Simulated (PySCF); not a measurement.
# SMILES B[Si@@H]1C[C@H]1CF, C$_{3}$H$_{8}$BFSi

Geometry:
| atom | x (Å) | y (Å) | z (Å) |
| --- | --- | --- | --- |
| B1 | 2.666 | 0.018 | -0.370 |
| Si2 | 0.882 | -0.641 | -0.399 |
| C3 | -0.525 | 0.432 | -1.149 |
| C4 | -0.524 | 0.459 | 0.347 |
| C5 | -1.669 | -0.191 | 1.059 |
| F6 | -1.297 | -0.597 | 2.326 |
| H7 | 2.900 | 1.164 | -0.382 |
| H8 | 3.576 | -0.718 | -0.344 |
| H9 | 0.380 | -2.021 | -0.392 |
| H10 | -1.361 | -0.068 | -1.616 |
| H11 | -0.277 | 1.360 | -1.643 |
| H12 | -0.226 | 1.395 | 0.804 |
| H13 | -2.011 | -1.089 | 0.535 |
| H14 | -2.513 | 0.497 | 1.202 |

Computed, not measured: TDDFT B3LYP/def2-SVPD circular dichroism and optical rotation, one conformer, gas phase in PySCF 2.14.0. Geometry: GFN2-xTB.

The molecule is flexible and this is one conformer; a measurement averages over conformers.

(1) What are the CIP labels of the stereocentres?

(2) Which excitations and rotatory strengths does the calculation give?

Results:

(1) Si2 R, C4 R.

(2) Rotatory strengths R in 10⁻⁴⁰ esu² cm², velocity form and length form (origin at the centre of mass); f in length form.
```csv
state,E (eV),λ (nm),f,R (velocity),R (length),main
1,3.90,318,0.248,-0.2,-1.5,HOMO→LUMO 0.97
2,4.57,271,0.005,-6.9,-6.6,"HOMO−1→LUMO 0.85, HOMO−2→LUMO 0.12"
3,5.12,242,0.003,-2.4,-2.4,"HOMO−2→LUMO 0.84, HOMO−1→LUMO 0.12"
4,5.76,215,0.002,-21.3,-20.8,"HOMO−3→LUMO 0.48, HOMO−5→LUMO 0.41"
5,6.04,205,0.004,+18.9,+18.4,"HOMO−5→LUMO 0.50, HOMO−3→LUMO 0.47"
6,6.18,201,0.005,+3.4,+3.5,HOMO−4→LUMO 0.92
7,6.29,197,0.016,+20.8,+19.8,HOMO→LUMO+1 0.90
8,6.48,191,0.025,-12.9,-12.1,HOMO→LUMO+2 0.89
```

Among the states computed, the strongest CD band (largest |R|) is state 4. The largest dissymmetry factor in size, g = 4R/(D+G), with D and G the electric and magnetic dipole strengths, is -0.099 for state 4 (velocity form, f = 0.002), among bands with |R| over 0.5. The mirror image has the same energies and oscillator strengths and all R with the opposite sign.

Cost: a run of the PySCF calculation behind this (14 atoms in its input) took 39 s of wall time on one thread of Arm Neoverse V1, with a peak memory of 0.82 GiB. The host was shared with other jobs.
